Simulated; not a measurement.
Reactions of AlFH2S (`[F][AlH][SH]`).

Gas-phase electronic energies from the program, PBE0-D4/def2-TZVP geometries. CCSD(T)/CBS is the MP2 limit (def2-TZVPP, def2-QZVPP) plus CCSD(T) − MP2 in def2-TZVPP, frozen cores. This one scheme is used for every species. Double bonds are as drawn, so ΔE can hold a change between cis and trans. One conformer a species, not always the lowest. Close contacts that the SMILES don't draw, and that count in the energies: Al···F 1.96 Å in `FC[S][AlH][F]`.

(1) Order these by ΔE at CCSD(T)/CBS, lowest first. (Best estimate.)
A. `[F][AlH][SH]` + `C=C([SiH3])OC` → `C=C([SiH3])[O][AlH][F]` + CH₃SH
B. `[F][AlH][SH]` + `BO` → `O[BH][AlH][F]` + H₂S
C. `[F][AlH][SH]` + dimethylamine → `C[N](C)[AlH][F]` + H₂S
D. `[F][AlH][SH]` + `FCS` → `FC[S][AlH][F]` + H₂S
E. `[F][AlH][SH]` + `C#COC=C` → `C=C[O][AlH][F]` + `C#CS`
F. `[F][AlH][SH]` + PH₃ → `[F][AlH][PH2]` + H₂S
G. `[F][AlH][SH]` + `F/C=C\C=C/F` → `[F][Al]([F])[SH]` + `C=C/C=C\F`
H. `[F][AlH][SH]` + `CSCO` → `[F][AlH2]` + `CSC(O)S`

Largest T1 diagnostic: 0.014, for `O[BH][AlH][F]`.

Results:

(1) G (-256.8 kJ/mol), E (-71.5 kJ/mol), A (-39.5 kJ/mol), D (-13.4 kJ/mol), C (+21.0 kJ/mol), F (+68.1 kJ/mol), B (+155.6 kJ/mol), H (+173.5 kJ/mol).

Wall times of runs on species here (3 to 13 atoms): PBE0-D4/def2-TZVPP single point (22 runs), 0.25 to 7 s each; PBE0-D4/def2-TZVP vibrational analysis (16 runs), 2.9 s to 3 min each. They ran on 2 to 4 threads of various AMD EPYC, Arm Neoverse and Intel Xeon processors (where recorded). Some hosts were shared, so the times are rough. The program was a development build.
